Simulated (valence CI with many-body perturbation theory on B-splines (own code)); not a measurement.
**Bh⁹⁴⁺: key properties**

Level of theory: valence CI with perturbative core correlation (CI+MBPT): three valence electrons over a frozen Dirac-Fock core [Ne], a basis of 9 s, 9 p, 8 d, 6 f, 3 g, 1 h functions for each j, with the one-electron correlation potential Σ1, the two-electron term Σ2, the three-electron term Σ3, Breit, model QED; selected CI, second order for the rest, scaled by the run's own slope (own B-spline code, finite nucleus).

The last digits are not significant, and no measured levels were compared; by estimate large intervals hold to a few tenths of a per cent, small ones and those within an open d or f shell to about a per cent.

Levels are named by their leading jj configuration (3d3/2^4 stands for four electrons in 3d with j = 3/2), which in mixed levels can hold well under half, so a name can repeat and another be missing.

Rates and lifetimes use the calculated energies. Strong lines usually hold to 10 to 20 %, long lifetimes can be off by a factor of two.

What is the ground level?

(3s^2 3p1/2) J=1/2, composition 100 % 3s²3p ²P°, g = 0.619.

What is the ionisation energy?

17265 eV; NIST lists 17300 ± 400 eV (theoretical).

How well does LS coupling describe the low levels?

Among the lowest 20 levels the leading LS term, summed over configurations, holds 60 % on average. For single configurations the figures are 56 % in LS and 92 % in jj coupling. Terms mix most in the J = 5/2 level at 3780.4 eV, where the leading one holds 37 %.

What are the static dipole polarisabilities of the lowest levels?

(3s^2 3p1/2) J=1/2 0.000351 bohr³, of which the core gives 7.76e-06.

Where does the other parity begin?

At (3s 3p1/2^2) J=1/2, 312.7 eV.

Time and hardware: the calculation behind this needed 28 s of wall time on one thread of Arm Neoverse N1. The host was shared with other jobs, which can slow a run.
